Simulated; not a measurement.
Q: Coulomb parameter of the 4f shell of the neodymium ion Nd2+ in the model configuration [Xe] 4f2 5d2, as a second difference U = [E(n + 0.25) + E(n - 0.25) - 2 E(n)] / (0.25)^2 with all orbitals relaxed. "Bare": the charge of the atom changes with n. "Screened": the 5d shell takes up the change at fixed total charge, which measures U(4f,4f) + U(5d,5d) - 2 U(4f,5d). Method: scalar-relativistic Kohn-Sham, BLYP, spin-unpolarised, spherical densities, finite nucleus; Fermi nuclear charge, rms radius 4.9123 fm; computed with a radial shooting solver on a logarithmic mesh with Libxc functionals. Estimate both.

A: U(bare) = 17.209 eV, U(screened by 5d) = 5.443 eV, against the Slater integral F0(4f,4f) = 27.357 eV with frozen orbitals.

Run times: 5 timed runs behind this took 0.11 to 0.12 s of wall time each (median 0.12 s), on one thread (processor not recorded).
